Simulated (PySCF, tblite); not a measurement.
Isomers of C6H10N2S, one GFN2-xTB conformer each. Single-point energies are computed at PBE0/pcSseg-1 (PySCF, gas phase, no added dispersion term), electronic only.

```json
{"SMILES": "CC(C)(C)c1nncs1", "GFN2-xTB relative energy (kJ/mol)": "0.0"}
{"SMILES": "CC(C)(C)c1cnns1", "GFN2-xTB relative energy (kJ/mol)": "25.8"}
```

Task: What does PBE0/pcSseg-1 give for the same structures?

Result: 
| SMILES | PBE0/pcSseg-1 E (Eh) | PBE0/pcSseg-1 (kJ/mol) | GFN2-xTB (kJ/mol) | point group |
| --- | --- | --- | --- | --- |
| CC(C)(C)c1nncs1 | -741.72585 | 0.0 | 0.0 | near Cs |
| CC(C)(C)c1cnns1 | -741.71229 | 35.6 | 25.8 | Cs |

Both levels put the same isomer lowest. 

Task: Which frontier levels, dipoles and rotational constants go with these structures?

Result: 
| SMILES | HOMO (eV, PBE0/pcSseg-1) | LUMO (eV) | dipole (D) | A, B, C (MHz) |
| --- | --- | --- | --- | --- |
| CC(C)(C)c1nncs1 | -7.50 | -1.06 | 3.16 | 2526, 1143, 950.2 |
| CC(C)(C)c1cnns1 | -7.26 | -1.36 | 4.59 | 2593, 1106, 933.6 |

Task: What happens when harmonic zero-point energies from GFN2-xTB frequencies are added?

Result: 
| SMILES | ZPE (kJ/mol) | electronic (kJ/mol) | with ZPE (kJ/mol) |
| --- | --- | --- | --- |
| CC(C)(C)c1nncs1 | 401.9 | 0.0 | 0.0 |
| CC(C)(C)c1cnns1 | 402.3 | 35.6 | 36.0 |

The zero-point energies span 0.4 kJ/mol. The order is unchanged.

Wall-clock times with 19 atoms in the input, where recorded: PBE0/pcSseg-1 NMR shielding in PySCF (2 runs), 47 to 83 s each. They ran on one thread of Arm Neoverse V1 (where recorded). Each time covers all that its run computed. Some hosts were shared with other jobs, which can slow a run.
